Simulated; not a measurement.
Results of a calculation; reference values are marked as such.
Task: Ionisation of No, [Rn] 5f14 7s2, to No+, [Rn] 5f14 7s1, under several functionals. Scalar-relativistic Kohn-Sham, spin-polarised, spherical densities, finite nucleus; open shells are filled with parallel spins first (spin-orbit coupling, left out, can overturn this in heavy ions); a radial shooting solver on a logarithmic mesh with Libxc functionals. The NIST Atomic Spectra Database gives 6.626 eV (measured). Rank these functionals by the error of their Delta-SCF ionisation energy: TASK exchange with Perdew-Wang LDA correlation; LDA (Slater exchange, VWN5 correlation); exchange-only r2SCAN; revPBE; MS2 meta-GGA; PBEsol.

Result: From best to worst: MS2 meta-GGA 6.604 eV (-0.022); PBEsol 6.651 eV (+0.025); revPBE 6.561 eV (-0.065); LDA (Slater exchange, VWN5 correlation) 6.950 eV (+0.323); TASK exchange with Perdew-Wang LDA correlation 5.786 eV (-0.840); exchange-only r2SCAN 5.615 eV (-1.012).

Timing: 12 timed runs behind this took 0.4 to 0.49 s of wall time each (median 0.47 s), on one thread of Arm Neoverse N1. The hosts were shared, so the times are rough.
